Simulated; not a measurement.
Reaction (ligand exchange at the Si–N bond): `C=N[SiH](N)F` + H–F → `C=N[SiH](F)F` + NH₃

Calculated with an electronic-structure code (gas phase, PBE0-D4/def2-TZVP geometries, no zero-point term in ΔE). CCSD(T)/CBS is the MP2 limit (def2-TZVPP, def2-QZVPP) plus CCSD(T) − MP2 in def2-TZVPP, frozen cores. This one scheme is used for every species. One conformer a species, not always the lowest.

`C=N[SiH](N)F`:

```xyz
10

C    -1.488    1.052    0.796
N    -0.264    0.760    0.774
Si    0.382   -0.696    0.099
N     1.577   -0.227   -0.999
F    -0.784   -1.561   -0.591
H    -1.822    1.991    1.254
H    -2.283    0.419    0.375
H     0.911   -1.573    1.162
H     2.149   -0.874   -1.511
H     1.623    0.710   -1.361
```

H–F:

```xyz
2

F     0.363   -0.052    0.278
H    -0.363    0.052   -0.278
```

`C=N[SiH](F)F`:

Cartesian coordinates in Å:
```
C 0.016 0.636 -1.393
N 0.417 0.699 -0.202
Si 0.032 -0.363 1.083
F -0.894 -1.574 0.626
F 1.382 -0.998 1.609
H 0.330 1.394 -2.120
H -0.649 -0.149 -1.779
H -0.634 0.356 2.176
```

NH₃:

```xyz
4

N    -0.227    0.153    0.067
H    -0.239   -0.129   -0.905
H     0.632    0.668    0.216
H    -0.167   -0.692    0.622
```

```csv
species,CCSD(T)/CBS(def2) energy (Eh)
`C=N[SiH](N)F`,-539.43710
H–F,-100.39570
`C=N[SiH](F)F`,-583.35600
NH₃,-56.50880
```

(1) Work out ΔE.

(2) What do rigid-rotor, harmonic-oscillator terms from PBE0-D4/def2-TZVP frequencies (298.15 K, 1 bar) make of the CCSD(T)/CBS value? (An estimate is asked.)

Largest T1 diagnostic among the species: 0.013.

Results:

(1) ΔE = (-583.35600) + (-56.50880) − (-539.43710) − (-100.39570) = -0.03200 Eh = -20.1 kcal/mol.

(2) Computed: ΔZPE = +1.5 kcal/mol, ΔH = -19.1 kcal/mol, ΔS = -6 J/(mol·K), ΔG = -18.7 kcal/mol.

In def2-TZVPP, CCSD(T) changes the Hartree–Fock value by +3.1 kcal/mol (the triples alone add +0.4 kcal/mol) and MP2 changes it by +3.8 kcal/mol. Leaving LDA and LC-ωPBE aside and taking each functional with its dispersion term where it has one, the values, not all of them listed here, spread over 3.8 kcal/mol, from B97M-V to revPBE-D4. LDA lies +2.1 kcal/mol from PBE without D4. The D4 term adds +1.3 kcal/mol with B3LYP and +0.7 kcal/mol with PBE0; it sums over pairs of atoms, weighted by their polarisabilities, and B3LYP, whose exchange is more repulsive, gets the larger term.

B3LYP here is the variant with VWN-RPA as its local correlation; programs differ in this.

Wall-clock times of runs on species here (2 to 10 atoms): revPBE-D4/def2-TZVPP single point (4 runs), 0.15 to 2.5 s each on 2 to 4 threads; PBE-D4/def2-TZVPP single point (4 runs), 0.2 to 2.9 s each on 2 to 4 threads; B97M-V/def2-TZVPP single point (4 runs), 0.45 to 12 s each on 2 to 4 threads; CCSD(T)/def2-QZVPP single point (2 runs), 0.75 to 10 s each on 2 threads; PBE0-D4/def2-TZVP relaxation (4 runs), 0.76 to 59 s each on 2 to 4 threads; PBE0-D4/def2-TZVP vibrational analysis (4 runs), 1.2 s to 2.3 min each on 2 to 4 threads. They ran on AMD EPYC 7R13 or Arm Neoverse V1 (where recorded). Some hosts were shared, so the times are rough. The program was a development build.
